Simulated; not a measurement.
## Nudged elastic band run: ClFH5NO2Zr

input.yaml

```yaml
crystal:
  periodic: [false, false, false]
  atoms:
    - { symbol: Zr, position_ang: [-0.121576, -0.045001, -0.032921] }
    - { symbol: F, position_ang: [0.034866, 0.139983, 1.913422] }
    - { symbol: O, position_ang: [1.68599, -0.495653, -0.485118] }
    - { symbol: H, position_ang: [2.635811, -0.645842, -0.57905] }
    - { symbol: Cl, position_ang: [-0.622458, 1.979774, -1.205703] }
    - { symbol: "N", position_ang: [-1.044606, -1.749408, -0.735685] }
    - { symbol: H, position_ang: [-0.504281, -2.532981, -1.120666] }
    - { symbol: H, position_ang: [-2.007592, -1.836911, -1.083049] }
    - { symbol: O, position_ang: [-2.373185, 0.041331, 0.887417] }
    - { symbol: H, position_ang: [-2.521523, -0.926238, 0.94425] }
    - { symbol: H, position_ang: [-2.120646, 0.289445, 1.803002] }
basis:
  gaussian: { orbitals: def2-SVP }
hamiltonian:
  xc: pbe
  dispersion: d4
neb:
  order_check: false
  images: 7
  f_tol: 0.05
  max_iterations: 60
  final_atoms:
    - { symbol: Zr, position_ang: [-0.10377213, -0.30716361, 0.06320772] }
    - { symbol: F, position_ang: [0.07413598, -0.35123102, 2.00694208] }
    - { symbol: O, position_ang: [1.69219907, -0.38688231, -0.60419209] }
    - { symbol: H, position_ang: [2.61149206, -0.28431405, -0.88561268] }
    - { symbol: Cl, position_ang: [-0.92173294, 1.80888409, -0.86008222] }
    - { symbol: "N", position_ang: [-0.88968467, -1.97557402, -0.7851537] }
    - { symbol: H, position_ang: [-1.83544159, -2.32439823, -0.59391627] }
    - { symbol: H, position_ang: [-0.42102522, -2.6086873, -1.44176173] }
    - { symbol: O, position_ang: [-2.35507384, -0.12218305, 0.93152276] }
    - { symbol: H, position_ang: [-2.60527048, 0.76359896, 0.58461369] }
    - { symbol: H, position_ang: [-2.20502624, 0.00644954, 1.89033145] }
  initial_path:
    images:
      - { positions_ang: [[-0.121576, -0.045001, -0.032921], [0.034866, 0.139983, 1.913422], [1.68599, -0.495653, -0.485118], [2.635811, -0.645842, -0.57905], [-0.622458, 1.979774, -1.205703], [-1.044606, -1.749408, -0.735685], [-0.504281, -2.532981, -1.120666], [-2.007592, -1.836911, -1.083049], [-2.373185, 0.041331, 0.887417], [-2.521523, -0.926238, 0.94425], [-2.120646, 0.289445, 1.803002]] }
      - { positions_ang: [[-0.09138904, -0.03363381, -0.02685071], [0.0184373, 0.12366117, 2.0150625], [1.75446412, -0.37586129, -0.53197081], [2.54681189, -0.72713305, -0.62297428], [-0.76215474, 1.99131524, -1.13630681], [-1.04052249, -1.769087, -0.7267467], [-0.7708641, -2.50571891, -0.84328243], [-1.75046175, -1.90516064, -1.24244268], [-2.34473382, 0.03742423, 0.84285778], [-2.59052344, -0.8502189, 0.74612665], [-1.92826394, 0.23291196, 1.83242649]] }
      - { positions_ang: [[-0.06120208, -0.02226662, -0.02078041], [0.00200861, 0.10733934, 2.116703], [1.82293824, -0.25606959, -0.57882361], [2.45781278, -0.80842411, -0.66689855], [-0.90185148, 2.00285648, -1.06691063], [-1.03643899, -1.788766, -0.71780839], [-1.0374472, -2.47845681, -0.56589887], [-1.4933315, -1.97341028, -1.40183637], [-2.31628263, 0.03351746, 0.79829856], [-2.65952388, -0.7741998, 0.54800329], [-1.73588188, 0.17637892, 1.86185098]] }
      - { positions_ang: [[-0.03101512, -0.01089943, -0.01471012], [-0.01442009, 0.09101752, 2.21834351], [1.89141237, -0.13627788, -0.62567642], [2.36881367, -0.88971516, -0.71082283], [-1.04154822, 2.01439772, -0.99751444], [-1.03235548, -1.80844499, -0.70887009], [-1.3040303, -2.45119472, -0.2885153], [-1.23620125, -2.04165992, -1.56123005], [-2.28783145, 0.02961068, 0.75373934], [-2.72852432, -0.6981807, 0.34987994], [-1.54349982, 0.11984588, 1.89127546]] }
      - { positions_ang: [[-0.00082816, 0.00046776, -0.00863983], [-0.03084878, 0.07469569, 2.31998401], [1.95988649, -0.01648617, -0.67252922], [2.27981456, -0.97100621, -0.7547471], [-1.18124496, 2.02593895, -0.92811825], [-1.02827198, -1.82812399, -0.69993179], [-1.5706134, -2.42393262, -0.01113174], [-0.979071, -2.10990955, -1.72062373], [-2.25938026, 0.02570391, 0.70918011], [-2.79752476, -0.6221616, 0.15175658], [-1.35111775, 0.06331283, 1.92069995]] }
      - { positions_ang: [[-0.02656415, -0.07644008, 0.00932206], [-0.00460259, -0.03178599, 2.24172353], [1.89296464, -0.10908521, -0.65544494], [2.36273394, -0.79933317, -0.7874635], [-1.11636695, 1.97167524, -0.91110924], [-0.99362515, -1.8649865, -0.72123727], [-1.63682045, -2.39904902, -0.15682787], [-0.83955956, -2.23460399, -1.65090823], [-2.28330366, -0.01126783, 0.76476578], [-2.74946119, -0.27572146, 0.25997086], [-1.56459488, 0.04909701, 1.91310783]] }
      - { positions_ang: [[-0.05230014, -0.15334792, 0.02728395], [0.0216436, -0.13826766, 2.16346304], [1.82604278, -0.20168424, -0.63836066], [2.44565331, -0.62766013, -0.82017989], [-1.05148895, 1.91741152, -0.89410024], [-0.95897832, -1.90184901, -0.74254274], [-1.7030275, -2.37416543, -0.30252401], [-0.70004811, -2.35929843, -1.58119273], [-2.30722705, -0.04823957, 0.82035144], [-2.70139762, 0.07071868, 0.36818514], [-1.778072, 0.03488119, 1.9055157]] }
      - { positions_ang: [[-0.07803614, -0.23025576, 0.04524584], [0.04788979, -0.24474934, 2.08520256], [1.75912093, -0.29428328, -0.62127637], [2.52857269, -0.45598709, -0.85289629], [-0.98661094, 1.8631478, -0.87709123], [-0.92433149, -1.93871151, -0.76384822], [-1.76923455, -2.34928183, -0.44822014], [-0.56053667, -2.48399286, -1.51147723], [-2.33115045, -0.08521131, 0.8759371], [-2.65333405, 0.41715882, 0.47639941], [-1.99154912, 0.02066536, 1.89792357]] }
      - { positions_ang: [[-0.10377213, -0.30716361, 0.06320772], [0.07413598, -0.35123102, 2.00694208], [1.69219907, -0.38688231, -0.60419209], [2.61149206, -0.28431405, -0.88561268], [-0.92173294, 1.80888409, -0.86008222], [-0.88968467, -1.97557402, -0.7851537], [-1.83544159, -2.32439823, -0.59391627], [-0.42102522, -2.6086873, -1.44176173], [-2.35507384, -0.12218305, 0.93152276], [-2.60527048, 0.76359896, 0.58461369], [-2.20502624, 0.00644954, 1.89033145]] }
```

Launched with:

```bash
$ dft run input.yaml --threads 4 --pin off --max-ram 5120MiB --backend cpu --events-out ev --progress --plain --runs-dir out
```

Output, in part (warnings, iteration lines, the closing report on the highest movable image, with atoms numbered from 0):

```
NEB end point (image 0): max|allowed force component| = 2.108e-2 eV/Å (the criterion of neb.relax_end_points is 1.000e-2)
NEB end point (image 8): max|allowed force component| = 2.321e-2 eV/Å (the criterion of neb.relax_end_points is 1.000e-2)
NEB iter   1: max|band force component| = 6.042e1 eV/Å  barrier→ = 12.4211 eV  barrier← = 12.5946 eV  Δτ_max = 0.2000 Å  (285 SCF iters)
NEB iter   2: max|band force component| = 1.313e1 eV/Å  barrier→ = 2.2014 eV  barrier← = 2.3749 eV  Δτ_max = 0.2000 Å  (252 SCF iters)
NEB iter   3: max|band force component| = 8.372e0 eV/Å  barrier→ = 1.2413 eV  barrier← = 1.4148 eV  Δτ_max = 0.2000 Å  (238 SCF iters)
NEB iter   4: max|band force component| = 3.000e0 eV/Å  barrier→ = 0.8172 eV  barrier← = 0.9907 eV  Δτ_max = 0.2000 Å  (234 SCF iters)
NEB iter   5: max|band force component| = 1.865e0 eV/Å  barrier→ = 0.5548 eV  barrier← = 0.7283 eV  Δτ_max = 0.1985 Å  (230 SCF iters)
NEB iter   6: max|band force component| = 1.428e0 eV/Å  barrier→ = 0.3756 eV  barrier← = 0.5491 eV  Δτ_max = 0.1965 Å  (228 SCF iters)
NEB iter   7: max|band force component| = 1.356e0 eV/Å  barrier→ = 0.2102 eV  barrier← = 0.3837 eV  Δτ_max = 0.1798 Å  (220 SCF iters)
NEB iter   8: max|band force component| = 1.171e0 eV/Å  barrier→ = 0.1640 eV  barrier← = 0.3375 eV  Δτ_max = 0.2000 Å  (212 SCF iters)
NEB iter   9: max|band force component| = 5.587e-1 eV/Å  barrier→ = 0.1246 eV  barrier← = 0.2981 eV  Δτ_max = 0.1994 Å  (226 SCF iters)
NEB iter  10: max|band force component| = 1.214e0 eV/Å  barrier→ = 0.0975 eV  barrier← = 0.2710 eV  Δτ_max = 0.0999 Å  (231 SCF iters)
NEB iter  11: max|band force component| = 4.122e-1 eV/Å  barrier→ = 0.0946 eV  barrier← = 0.2680 eV  CI = image 3  Δτ_max = 0.1966 Å  (210 SCF iters)
NEB iter  12: max|band force component| = 4.752e-1 eV/Å  barrier→ = 0.0702 eV  barrier← = 0.2436 eV  CI = image 4  Δτ_max = 0.1005 Å  (214 SCF iters)
NEB iter  13: max|band force component| = 2.488e-1 eV/Å  barrier→ = 0.0676 eV  barrier← = 0.2411 eV  CI = image 3  Δτ_max = 0.0995 Å  (211 SCF iters)
NEB iter  14: max|band force component| = 1.385e-1 eV/Å  barrier→ = 0.0667 eV  barrier← = 0.2402 eV  CI = image 3  Δτ_max = 0.0993 Å  (206 SCF iters)
NEB iter  15: max|band force component| = 8.987e-2 eV/Å  barrier→ = 0.0677 eV  barrier← = 0.2412 eV  CI = image 3  Δτ_max = 0.0992 Å  (209 SCF iters)
NEB iter  16: max|band force component| = 1.912e-1 eV/Å  barrier→ = 0.0682 eV  barrier← = 0.2417 eV  CI = image 3  Δτ_max = 0.0499 Å  (211 SCF iters)
NEB iter  17: max|band force component| = 1.582e-1 eV/Å  barrier→ = 0.0661 eV  barrier← = 0.2396 eV  CI = image 3  Δτ_max = 0.0498 Å  (206 SCF iters)
NEB iter  18: max|band force component| = 1.267e-1 eV/Å  barrier→ = 0.0634 eV  barrier← = 0.2369 eV  CI = image 3  Δτ_max = 0.0992 Å  (214 SCF iters)
NEB iter  19: max|band force component| = 1.156e-1 eV/Å  barrier→ = 0.0578 eV  barrier← = 0.2313 eV  CI = image 3  Δτ_max = 0.0499 Å  (211 SCF iters)
NEB iter  20: max|band force component| = 2.074e-1 eV/Å  barrier→ = 0.0560 eV  barrier← = 0.2295 eV  CI = image 4  Δτ_max = 0.0498 Å  (212 SCF iters)
NEB iter  21: max|band force component| = 1.071e-1 eV/Å  barrier→ = 0.0574 eV  barrier← = 0.2309 eV  CI = image 4  Δτ_max = 0.1000 Å  (205 SCF iters)
NEB iter  22: max|band force component| = 1.057e-1 eV/Å  barrier→ = 0.0603 eV  barrier← = 0.2338 eV  CI = image 4  Δτ_max = 0.0990 Å  (211 SCF iters)
NEB iter  23: max|band force component| = 1.719e-1 eV/Å  barrier→ = 0.0585 eV  barrier← = 0.2320 eV  CI = image 4  Δτ_max = 0.0501 Å  (209 SCF iters)
NEB iter  24: max|band force component| = 9.538e-2 eV/Å  barrier→ = 0.0575 eV  barrier← = 0.2310 eV  CI = image 4  Δτ_max = 0.0503 Å  (211 SCF iters)
NEB iter  25: max|band force component| = 3.803e-2 eV/Å  barrier→ = 0.0573 eV  barrier← = 0.2308 eV  CI = image 4  Δτ_max = 0.0000 Å  (432 SCF iters)
Total energy: -22169.89281682 eV, -814.7285337249 hartree
Atom 0 at    -0.060769    -0.083636     0.078715 Å, force    -0.001459    -0.016307     0.000386 eV/Å
Atom 1 at     0.264888    -0.160106     1.988524 Å, force    -0.000063     0.004287    -0.002822 eV/Å
Atom 2 at     1.691402    -0.376598    -0.654710 Å, force    -0.006659     0.038051    -0.008999 eV/Å
Atom 3 at     2.563159    -0.356740    -1.070375 Å, force     0.002673    -0.027040     0.008108 eV/Å
Atom 4 at    -0.611824     1.948675    -1.082817 Å, force    -0.000957    -0.000576     0.002824 eV/Å
Atom 5 at    -1.122318    -1.702768    -0.662792 Å, force     0.001670    -0.000239    -0.008089 eV/Å
Atom 6 at    -1.473431    -2.507494    -0.128899 Å, force    -0.003738    -0.004057     0.008518 eV/Å
Atom 7 at    -0.929226    -2.043531    -1.613673 Å, force     0.005857     0.001000    -0.007073 eV/Å
Atom 8 at    -2.260116     0.167208     1.037727 Å, force     0.001421     0.008939     0.013294 eV/Å
Atom 9 at    -2.699832    -0.496898     0.461619 Å, force     0.003576    -0.003089    -0.001119 eV/Å
Atom 10 at    -2.321133    -0.169613     1.952580 Å, force    -0.002323    -0.000970    -0.005027 eV/Å
Dipole moment:    -0.267359    -0.822756     0.088625 e Å
```

It converged. A vibrational analysis at the climbing image gives one clearly imaginary mode, 181i cm⁻¹: a first-order saddle point.

Final band:

```csv
image,path coordinate (Å),energy (eV)
0,0.00,0.000
1,0.63,0.007
2,1.27,0.020
3,1.90,0.039
4,2.54,0.057
5,3.09,0.031
6,3.65,-0.042
7,4.20,-0.133
8,4.76,-0.173
```

Time of the run: 5.5 min on 4 threads of Arm Neoverse V1, with other jobs on the host, peak memory 0.2 GiB.
